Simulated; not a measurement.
Gas-phase electronic energies from the program, PBE0-D4/def2-TZVP geometries. CBS: MP2 limit from def2 TZ/QZ plus the TZ coupled-cluster correction, frozen cores. This one scheme is used for every species. Functionals use def2-TZVPP. B3LYP here is the variant with VWN-RPA as its local correlation; programs differ in this. One conformer a species, not always the lowest.

Consider the ligand exchange at a B–C bond: `S=CB(S)Cl` + NH₃ → `NB(S)Cl` + `C=S`.

```
          level  ΔE (kJ/mol)  difference from CCSD(T)/CBS
      revPBE-D4        -85.1                          9.3
      r2SCAN-D4        -94.3                          0.1
        ωB97X-V       -101.8                         -7.4
       PBE-QIDH        -98.3                         -3.9
         revPBE        -91.2                          3.2
          B3LYP       -101.8                         -7.4
   MP2/def2-SVP       -102.6                         -8.2
 MP2/def2-TZVPP        -92.1                          2.3
CCSD/def2-TZVPP       -100.2                         -5.8
  MP2/CBS(def2)        -91.0                          3.4
    CCSD(T)/CBS        -94.4                            0
```

Largest T1 diagnostic among the species: 0.016.

From BLYP to BHLYP (50 % exact exchange), in def2-TZVPP and without D4, ΔE moves by −12.5 kJ/mol. The D4 term adds +6.2 kJ/mol with B3LYP and +3.6 kJ/mol with PBE0; it sums over pairs of atoms, weighted by their polarisabilities, and B3LYP, whose exchange is more repulsive, gets the larger term.

CCSD(T)/CBS has its own doubt, a few kJ/mol and more with outer-core shells, so smaller differences from it don't rank the levels.

Wall times of runs on species here (4 to 7 atoms): CCSD(T)/def2-SVP single point (4 runs), 0.3 to 3.8 s each; PBE-D4/def2-TZVPP single point (4 runs), 0.7 to 3.7 s each; wB97X-V/def2-TZVPP single point (4 runs), 1.9 to 11 s each; PBE0-D4/def2-TZVP vibrational analysis (4 runs), 7.5 s to 2.6 min each. They ran on 2 threads of various AMD EPYC and Arm Neoverse processors (where recorded). Some hosts were shared, and the program was a development build.
